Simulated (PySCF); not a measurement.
All of these have the formula C4H7FO2Si. Computed, not measured: TDDFT CAM-B3LYP/def2-SVPD, vertical, gas phase, core orbitals frozen in the response in PySCF 2.14.0, density-fitted response routines. Geometries: GFN2-xTB; one conformer of each isolated species. Triplets are in the Tamm–Dancoff approximation. 'Strongest' means the level of largest summed f among the lowest 8 singlets; it needn't be the same kind of state in each.

Problem. Rank by computed energy of the strongest computed level, lowest first.
A. `O=C(O)[C@@H]1C[SiH2][C@@H]1F`
B. `O=C(O)[SiH2]/C=C\CF`
C. `O=CO[Si@H](F)C1CC1`
D. `O=C(O)[C@]1(CF)C[SiH2]1`
E. `C(=C)COC(=O)[SiH2]F`

Solution. D (5.96 eV), B (6.76 eV), E (7.30 eV), A (7.52 eV), C (8.51 eV).

```csv
SMILES,strongest (eV),first f ≥ 0.01 (nm),gap (eV),S1 (eV),f (strongest),S1 mainly
O=C(O)[C@]1(CF)C[SiH2]1,5.96,213,8.83,5.82,0.15,H→L (41%)
O=C(O)[SiH2]/C=C\CF,6.76,183,9.41,5.10,0.29,H→L (54%)
C=CCOC(=O)[SiH2]F,7.30,177,9.07,4.88,0.19,H→L (59%)
O=C(O)[C@@H]1C[SiH2][C@@H]1F,7.52,183,10.01,5.80,0.05,H→L+2 (31%)
O=CO[Si@H](F)C1CC1,8.51,157,10.83,5.84,0.07,H-1→L (49%)
```

H and L stand for HOMO and LUMO.

- `O=C(O)[C@]1(CF)C[SiH2]1`: Löwdin shares by element: HOMO carbon 44% or more, silicon 24%, oxygen 8% or more (atoms not listed hold the other 23%); LUMO silicon 37%, hydrogen 18% or more, carbon 12% or more (atoms not listed hold the other 33%).
- `O=C(O)[SiH2]/C=C\CF`: Löwdin shares by element: HOMO oxygen 66%, carbon 15% or more, silicon 11%; LUMO carbon 49% or more, silicon 17% (atoms not listed hold the other 34%).
- `C=CCOC(=O)[SiH2]F`: Löwdin shares by element: HOMO carbon 45% or more, oxygen 29% or more (atoms not listed hold the other 26%); LUMO oxygen 29%, silicon 26%, carbon 25% or more (atoms not listed hold the other 20%).
- `O=C(O)[C@@H]1C[SiH2][C@@H]1F`: Löwdin shares by element: HOMO carbon 29% or more, oxygen 29% or more, silicon 12% (atoms not listed hold the other 30%); LUMO silicon 27%, carbon 20% or more, hydrogen 9% or more (atoms not listed hold the other 45%).
- `O=CO[Si@H](F)C1CC1`: Löwdin shares by element: HOMO carbon 45% or more, oxygen 26% or more (atoms not listed hold the other 29%); LUMO oxygen 43%, carbon 39% or more, hydrogen 8% or more.

Time and hardware: 5 timed runs behind this (TDDFT CAM-B3LYP/def2-SVPD; inputs of 15 atoms) took 51 s to 2.6 min of wall time each (median 75 s), on one thread of various AMD EPYC, Arm Neoverse and Intel Xeon processors. The hosts were shared with other jobs.
